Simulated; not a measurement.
`[F][AlH][CH2]S`. The species carries charge 0 and has multiplicity 1.

Cartesian coordinates in Å:
```
F -1.677 -1.788 -0.675
Al -0.869 -1.028 0.544
C 0.383 0.410 0.128
S 0.499 0.746 -1.638
H -1.151 -1.508 2.018
H 1.359 0.125 0.538
H 0.055 1.300 0.677
H 1.401 1.743 -1.592
```

What are the harmonic wavenumbers in cm⁻¹ at PBE0-D4/def2-TZVP (finite differences of forces, unscaled)? (An estimate is asked.)

The program gave: 45, 95, 228, 285, 425, 534, 668, 668, 783, 848, 919, 1060, 1134, 1419, 1964, 2679, 3031, 3079.

Is this a minimum?

Yes, all 18 modes are real.

Give the ideal-gas thermochemistry at 298.15 K and 1 bar (rigid rotor, harmonic oscillator; point group Cs, symmetry number 1).

Zero-point energy 118.8 kJ/mol; H(298) − E = 138.0 kJ/mol; entropy 338.2 J/(mol·K), of which translation 165.5, rotation 110.8, vibration 61.8; G(298) − E = 37.2 kJ/mol. Modes under 100 cm⁻¹ are hindered rotations or soft bends, so the harmonic entropy is rough.

Wall-clock times of runs on this molecule (8 atoms): PBE0-D4/def2-TZVP relaxation, 22 s; PBE0-D4/def2-TZVP vibrational analysis, 2 min. They ran on 2 threads of Arm Neoverse V1. The hosts were shared with other jobs. The program was a development build.
